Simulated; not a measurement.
The input:
Input:
```yaml
crystal:
  periodic: [false, false, false]
  atoms:
    - {symbol: C, position_ang: [0.02026430, 0.75833993, 0.00748046]}
    - {symbol: C, position_ang: [-0.02026430, -0.75833993, -0.00748046]}
    - {symbol: O, position_ang: [1.03960208, 1.38537393, 0.03158832]}
    - {symbol: H, position_ang: [-0.97907997, 1.22841153, -0.00597192]}
    - {symbol: O, position_ang: [-1.03960208, -1.38537393, -0.03158832]}
    - {symbol: H, position_ang: [0.97907997, -1.22841153, 0.00597192]}
basis:
  gaussian:
    orbitals: 3-21G.json
magnetization: {spin_polarized: false}
correlation: {method: ccsd_t, diis_vectors: 4}
```
The basis file holds 3-21G in the JSON format of the Basis Set Exchange.

Q: What T1 diagnostic does CCSD(T)/3-21G give?

A: 0.015

Q: Estimate the number of basis functions that CCSD(T)/3-21G returns for this input.

A: 40

Q: Predict the MP2 correlation energy from CCSD(T)/3-21G.

A: -0.4215 Eh

Q: Estimate the coupled-cluster correlation energy (without the perturbative part) that CCSD(T)/3-21G returns for this input.

A: -0.4334 Eh

Q: Predict the total energy from CCSD(T)/3-21G.

A: -225.7536 Eh
